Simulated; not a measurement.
**Molecular dynamics of BClFH$_{4}$N**

Input file:

```yaml
crystal:
  periodic: [false, false, false]
  atoms:
    - { symbol: B, position_ang: [-0.099334, 0.151235, 0.266151] }
    - { symbol: "N", position_ang: [-0.097366, 0.25366, 1.817566] }
    - { symbol: H, position_ang: [-0.865736, -0.198805, 2.321566] }
    - { symbol: H, position_ang: [0.813397, 0.099984, 2.263147] }
    - { symbol: F, position_ang: [1.107655, -0.156282, -0.277282] }
    - { symbol: Cl, position_ang: [-1.577115, -0.635344, -0.435264] }
    - { symbol: H, position_ang: [-0.282572, 1.547819, 0.018129] }
    - { symbol: H, position_ang: [-0.257028, 1.391533, 1.026389] }
basis:
  gaussian: { orbitals: def2-SVP }
hamiltonian:
  xc: pbe
md:
  timestep: 0.5
  n_steps: 200
  ensemble: nve
  temperature: 300.0
  initial_velocities: maxwell_boltzmann
  seed: 5772
```

Launched with:

```bash
$ dft run input.yaml --threads 2 --pin off --max-ram 3072MiB --backend cpu --events-out ev --progress --plain --runs-dir out
```

It starts at the highest image of a converged band, a first-order saddle point between two minima.

Output, in part (one step line in 7, the closing report, with atoms numbered from 0):

```
md step     0: t =     0.00 fs  T =   300.0 K  F+E_penalty+E_count = -17454.36521201 eV  E_kin = 0.232668 eV  conserved = -17454.13254401 eV  (27 SCF iters)
md step     7: t =     3.50 fs  T =   234.3 K  F+E_penalty+E_count = -17454.31383181 eV  E_kin = 0.181697 eV  conserved = -17454.13213442 eV  (30 SCF iters)
md step    14: t =     7.00 fs  T =   164.9 K  F+E_penalty+E_count = -17454.25927298 eV  E_kin = 0.127875 eV  conserved = -17454.13139820 eV  (30 SCF iters)
md step    21: t =    10.50 fs  T =   459.8 K  F+E_penalty+E_count = -17454.48825978 eV  E_kin = 0.356582 eV  conserved = -17454.13167763 eV  (30 SCF iters)
md step    28: t =    14.00 fs  T =  1123.7 K  F+E_penalty+E_count = -17455.00366548 eV  E_kin = 0.871494 eV  conserved = -17454.13217184 eV  (29 SCF iters)
md step    35: t =    17.50 fs  T =  1571.9 K  F+E_penalty+E_count = -17455.35260076 eV  E_kin = 1.219087 eV  conserved = -17454.13351390 eV  (29 SCF iters)
md step    42: t =    21.00 fs  T =  1634.9 K  F+E_penalty+E_count = -17455.40045283 eV  E_kin = 1.267954 eV  conserved = -17454.13249928 eV  (30 SCF iters)
md step    49: t =    24.50 fs  T =  1632.0 K  F+E_penalty+E_count = -17455.39775923 eV  E_kin = 1.265724 eV  conserved = -17454.13203552 eV  (29 SCF iters)
md step    56: t =    28.00 fs  T =  1468.4 K  F+E_penalty+E_count = -17455.27311893 eV  E_kin = 1.138824 eV  conserved = -17454.13429483 eV  (29 SCF iters)
md step    63: t =    31.50 fs  T =  1086.9 K  F+E_penalty+E_count = -17454.97509781 eV  E_kin = 0.842964 eV  conserved = -17454.13213413 eV  (28 SCF iters)
md step    70: t =    35.00 fs  T =   843.4 K  F+E_penalty+E_count = -17454.78453028 eV  E_kin = 0.654122 eV  conserved = -17454.13040857 eV  (28 SCF iters)
md step    77: t =    38.50 fs  T =   616.9 K  F+E_penalty+E_count = -17454.61055692 eV  E_kin = 0.478435 eV  conserved = -17454.13212222 eV  (27 SCF iters)
md step    84: t =    42.00 fs  T =   613.2 K  F+E_penalty+E_count = -17454.60977105 eV  E_kin = 0.475592 eV  conserved = -17454.13417950 eV  (28 SCF iters)
md step    91: t =    45.50 fs  T =   833.1 K  F+E_penalty+E_count = -17454.78040098 eV  E_kin = 0.646132 eV  conserved = -17454.13426900 eV  (28 SCF iters)
md step    98: t =    49.00 fs  T =   854.7 K  F+E_penalty+E_count = -17454.79430988 eV  E_kin = 0.662870 eV  conserved = -17454.13143973 eV  (28 SCF iters)
md step   105: t =    52.50 fs  T =  1002.5 K  F+E_penalty+E_count = -17454.91319696 eV  E_kin = 0.777504 eV  conserved = -17454.13569339 eV  (29 SCF iters)
md step   112: t =    56.00 fs  T =   895.5 K  F+E_penalty+E_count = -17454.82945362 eV  E_kin = 0.694508 eV  conserved = -17454.13494522 eV  (29 SCF iters)
md step   119: t =    59.50 fs  T =   744.4 K  F+E_penalty+E_count = -17454.70946423 eV  E_kin = 0.577359 eV  conserved = -17454.13210516 eV  (29 SCF iters)
md step   126: t =    63.00 fs  T =   690.0 K  F+E_penalty+E_count = -17454.66880917 eV  E_kin = 0.535128 eV  conserved = -17454.13368147 eV  (28 SCF iters)
md step   133: t =    66.50 fs  T =   854.1 K  F+E_penalty+E_count = -17454.79794770 eV  E_kin = 0.662405 eV  conserved = -17454.13554278 eV  (28 SCF iters)
md step   140: t =    70.00 fs  T =   745.5 K  F+E_penalty+E_count = -17454.70976599 eV  E_kin = 0.578206 eV  conserved = -17454.13155961 eV  (29 SCF iters)
md step   147: t =    73.50 fs  T =   923.3 K  F+E_penalty+E_count = -17454.84789796 eV  E_kin = 0.716113 eV  conserved = -17454.13178535 eV  (28 SCF iters)
md step   154: t =    77.00 fs  T =   946.1 K  F+E_penalty+E_count = -17454.86651100 eV  E_kin = 0.733733 eV  conserved = -17454.13277843 eV  (28 SCF iters)
md step   161: t =    80.50 fs  T =  1059.9 K  F+E_penalty+E_count = -17454.95587163 eV  E_kin = 0.822011 eV  conserved = -17454.13386052 eV  (27 SCF iters)
md step   168: t =    84.00 fs  T =   983.9 K  F+E_penalty+E_count = -17454.89513796 eV  E_kin = 0.763038 eV  conserved = -17454.13209972 eV  (27 SCF iters)
md step   175: t =    87.50 fs  T =   903.5 K  F+E_penalty+E_count = -17454.83280813 eV  E_kin = 0.700749 eV  conserved = -17454.13205889 eV  (27 SCF iters)
md step   182: t =    91.00 fs  T =  1036.3 K  F+E_penalty+E_count = -17454.93719986 eV  E_kin = 0.803680 eV  conserved = -17454.13351949 eV  (28 SCF iters)
md step   189: t =    94.50 fs  T =  1212.1 K  F+E_penalty+E_count = -17455.07342284 eV  E_kin = 0.940047 eV  conserved = -17454.13337567 eV  (28 SCF iters)
md step   196: t =    98.00 fs  T =  1186.6 K  F+E_penalty+E_count = -17455.05288899 eV  E_kin = 0.920246 eV  conserved = -17454.13264317 eV  (29 SCF iters)
md step   200: t =   100.00 fs  T =  1146.1 K  F+E_penalty+E_count = -17455.02190972 eV  E_kin = 0.888867 eV  conserved = -17454.13304266 eV  (27 SCF iters)
Total energy: -17455.02193917 eV, -641.4602248258 hartree
Atom 0 at    -0.008385     0.283465     0.234820 Å, force    -1.572608     1.569269    -1.944752 eV/Å
Atom 1 at    -0.151502     0.326406     1.946844 Å, force    -0.334431    -1.377499    -0.282654 eV/Å
Atom 2 at    -0.978645     0.983504     2.134787 Å, force     1.922712    -0.138260    -0.084823 eV/Å
Atom 3 at    -0.657744    -0.581561     2.169559 Å, force     1.150665     0.389160     0.065231 eV/Å
Atom 4 at     1.153913    -0.117510    -0.408486 Å, force    -0.504436    -0.216269     1.563601 eV/Å
Atom 5 at    -1.591411    -0.710063    -0.437443 Å, force     1.060923     0.144398     1.038950 eV/Å
Atom 6 at    -0.357228     1.464830    -0.044184 Å, force     0.567050    -0.425370     0.251659 eV/Å
Atom 7 at     0.809522     0.441860     2.458174 Å, force    -2.289875     0.054571    -0.607212 eV/Å
Dipole moment:     0.152591     0.211859     1.423062 e Å
```

The run went to its last step. The conserved energy stayed within 0.47 meV per atom of its start (net change -0.062 meV per atom), so the integration is sound. The kinetic energy rose, since the run started high on the potential surface and went downhill. A run of 0.1 ps of so small a system gives no equilibrium averages. The orbitals stay closed-shell, which can raise the energy where a bond breaks towards radicals; this wasn't checked here.

Between its relaxed ends the band would form B1–H7, N2–H8 and break H7–H8. These pairs go: B1–H7 1.43 → 1.26 Å, N2–H8 1.40 → 1.09 Å, H7–H8 1.02 → 2.94 Å. In the last frame they stand as after the step (other bonds may differ from the relaxed reactants and products). It ends as one piece, BClFH4N. Pairs count as bonded within 1.25 times the sum of covalent radii (0.12 Å more for H–H).

Last frame:

```xyz
8
Properties=species:S:1:pos:R:3
B -0.008 0.283 0.235
N -0.151 0.326 1.947
H -0.979 0.984 2.135
H -0.658 -0.582 2.170
F 1.154 -0.117 -0.408
Cl -1.591 -0.710 -0.437
H -0.357 1.465 -0.044
H 0.809 0.442 2.458
```

Run time: 3.1 min on 2 threads of Arm Neoverse V2, with other jobs on the host, peak memory 0.12 GiB.
